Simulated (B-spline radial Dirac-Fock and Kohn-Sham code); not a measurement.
**Th⁶⁺: non-radiative channels of the 3d3/2 vacancy**

System: Th⁶⁺, configuration 1s2 2s2 2p6 3s2 3p6 3d10 4s2 4p6 4d10 4f14 5s2 5p6 5d10 6s2 6p4.

The computed values come from a radial finite-basis atomic code: a relativistic independent-particle model: LDA orbitals of the hole state, radiative multipoles to third order, Auger rates from the Coulomb interaction with a continuum orbital, Dirac-Fock energies. Kinetic energies are configuration averages from the vacuum level; the two-hole energies are estimated from single-hole states.

```
transition  kinetic energy (eV)  width (meV)  share (%)
   M4-N1N4               1321.3          101        3.2
   M4-N2N4               1484.2         91.2        2.9
   M4-N3N4               1684.7          176        5.6
   M4-N4N4               1939.3          165        5.2
   M4-N4N5               1976.6          323       10.3
   M4-N4N6               2315.8          201        6.4
   M4-N4N7               2321.8          238        7.6
   M4-N5N6               2350.7          236        7.5
   M4-N6N6               2687.1          233        7.4
   M4-N6N7               2695.4          670       21.4
```

The listed channels hold 78 % of the non-radiative rate. Summed by principal shells, of 3.14 eV in all: MNN 84.7 %, MNO 13.5 %, MOO 0.7 %, MNP 0.7 %, MMP 0.3 %.
